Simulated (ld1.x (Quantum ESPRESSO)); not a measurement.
# K (Z = 19) TM: all-electron and pseudo phase curves

K, norm-conserving Troullier–Martins (Kleinman–Bylander form), made with ld1.x (Quantum ESPRESSO) 7.5 (BLYP, scalar-relativistic). Core [Ne] 3s2, reference 3p6 3d0 4s0 4p1. Waves: 3p (bound): rc 2.30 bohr; 3d (bound, empty): rc 4.20 bohr; 4s (bound, empty): rc 2.85 bohr. Local part: the s channel. Core correction: none.

Occupied shells without a wave of their own: 4p. They enter only through the test configuration that unscreens the potential.

The phase is arctan(r·u′/u) with u = r·R(r), unwrapped; energies in Ry, scanned from -3 to 5 Ry. A pole is an energy at which the radial function vanishes at the test radius. The pseudo phase is shifted by a multiple of π to meet the all-electron one at the reference energy, and phase errors are pseudo minus all-electron; the curves can meet again beyond the range given. Levels narrower than the energy grid can be missing from the lists of poles. Where the grid stepped over a known ghost or core level, its pole and its step of π were put in at the level’s energy. n/a: not evaluated, since a narrow level or a reset projector energy made the automatic matching unsafe.

**Question.** For each channel, where are the poles, and over which energies does the pseudopotential scatter like the atom?

**Answer.**

```
channel  radius (bohr)  reference energy (Ry)  poles, all-electron     poles, pseudo  unbroken range about the reference energy with phases within 0.05 rad  phase error 1 Ry above the reference energy (rad)
      s           4.54                  -0.22    -2.69, 0.29, 2.90  0.27, 1.79, 4.14                                                            -2.7 to 0.7                                             -0.076
      p           4.54                  -1.47           0.72, 3.39        1.07, 4.65                                                                    n/a                                                n/a
      d           4.54                  -0.03     0.18, 1.57, 4.15        0.20, 2.25                                                              below 0.3                                             +0.763
```

Phases in the d channel:

| E (Ry) | all-electron | pseudo |
| --- | --- | --- |
| -3.00 | 1.444 | 1.444 |
| -2.76 | 1.438 | 1.438 |
| -2.52 | 1.432 | 1.432 |
| -2.28 | 1.425 | 1.425 |
| -2.04 | 1.417 | 1.417 |
| -1.80 | 1.407 | 1.407 |
| -1.56 | 1.395 | 1.395 |
| -1.32 | 1.380 | 1.380 |
| -1.08 | 1.359 | 1.360 |
| -0.84 | 1.331 | 1.332 |
| -0.60 | 1.286 | 1.288 |
| -0.36 | 1.198 | 1.201 |
| -0.12 | 0.866 | 0.869 |
| 0.12 | -1.400 | -1.379 |
| 0.36 | -1.822 | -1.761 |
| 0.60 | -2.316 | -2.012 |
| 0.84 | -3.964 | -2.722 |
| 1.08 | -4.481 | -4.039 |
| 1.32 | -4.629 | -4.428 |
| 1.56 | -4.709 | -4.564 |
| 1.80 | -4.771 | -4.635 |
| 2.04 | -4.838 | -4.682 |
| 2.28 | -4.940 | -4.717 |
| 2.52 | -5.203 | -4.748 |
| 2.76 | -6.590 | -4.777 |
| 3.00 | -7.495 | -4.809 |
| 3.24 | -7.678 | -4.849 |
| 3.48 | -7.755 | -4.905 |
| 3.72 | -7.800 | -5.002 |
| 3.96 | -7.832 | -5.231 |
| 4.20 | -7.860 | -6.081 |
| 4.44 | -7.885 | -7.230 |
| 4.68 | -7.913 | -7.543 |
| 4.92 | -7.947 | -7.660 |

Run time: the run behind this took 2.7 s (wall time) on one thread (processor not recorded).
